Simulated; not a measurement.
Mt, 109 electrons, occupied as [Rn] 5f14 6d6 7s2 7p1 (a chosen configuration; the ground configuration is not known). Calculated with a radial shooting solver on a logarithmic mesh with Libxc functionals: scalar-relativistic Kohn-Sham, MS2 meta-GGA, spin-polarised, spherical densities, finite nucleus; open shells are filled with parallel spins first (spin-orbit coupling, left out, can overturn this in heavy ions); meta-GGA in the generalised Kohn-Sham scheme; Fermi nuclear charge, rms radius 6.02 fm (estimated from 0.836 A^(1/3) + 0.57 fm).

X-ray form factor f0, the Fourier transform of the density (f0(0) = 109):

sin(theta)/lambda (1/angstrom)  f0 (electrons)
0.05                                   107.394
0.1                                    103.442
0.15                                    98.482
0.2                                     93.292
0.25                                    88.217
0.3                                     83.387
0.4                                     74.596
0.5                                     66.992
0.6                                     60.520
0.8                                     50.427
1                                       43.132
1.25                                    36.529
1.5                                     31.523
2                                       23.696

The calculation behind this needed 0.41 s on one thread (processor not recorded).
